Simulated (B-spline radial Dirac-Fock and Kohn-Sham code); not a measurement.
The computed values come from a radial B-spline solver: multi-electron Dirac-Fock with separately optimised hole states, Breit and Lamb-shift corrections added in first order. Free atoms and ions in their tabulated ground configurations, energies from the vacuum level.

Q: Order these levels by binding energy, lowest first.
A. Es³⁺ 5d5/2
B. Es⁶⁺ 6p3/2
C. Re⁵⁺ 5d
D. Fe⁵⁺ 3p1/2
E. At²⁺ 5d5/2
F. Al³⁺ 2p3/2

A: E (64.47 eV), C (65.74 eV), B (99.30 eV), F (118.4 eV), D (155.0 eV), A (170.6 eV).

Q: Order these levels by binding energy, lowest first.
A. Sc 3p3/2
B. Dy 5p3/2
C. Np 6p3/2
D. Ge⁺ 3d3/2
E. U⁴⁺ 5f
F. Sb²⁺ 4d3/2

A: C (25.53 eV), B (28.03 eV), A (39.27 eV), E (44.62 eV), D (46.88 eV), F (60.32 eV).

Q: Order these levels by binding energy, lowest first.
A. Bh³⁺ 3p1/2
B. At³⁺ 3s
C. No 3p3/2
D. Tb²⁺ 2p1/2
E. Ds 3d5/2
F. Rf³⁺ 3d3/2

A: B (4359.7 eV), F (5364.1 eV), C (5715.8 eV), E (5879.5 eV), D (8269.7 eV), A (8560.8 eV).

Q: Order these levels by binding energy, lowest first.
A. Es 5f
B. Ir 6s
C. Hf 6s
D. Os 6s
E. Ac 6d
F. Sm⁺ 6s

A: E (4.28 eV), C (6.19 eV), A (7.32 eV), D (7.49 eV), B (7.76 eV), F (10.25 eV).
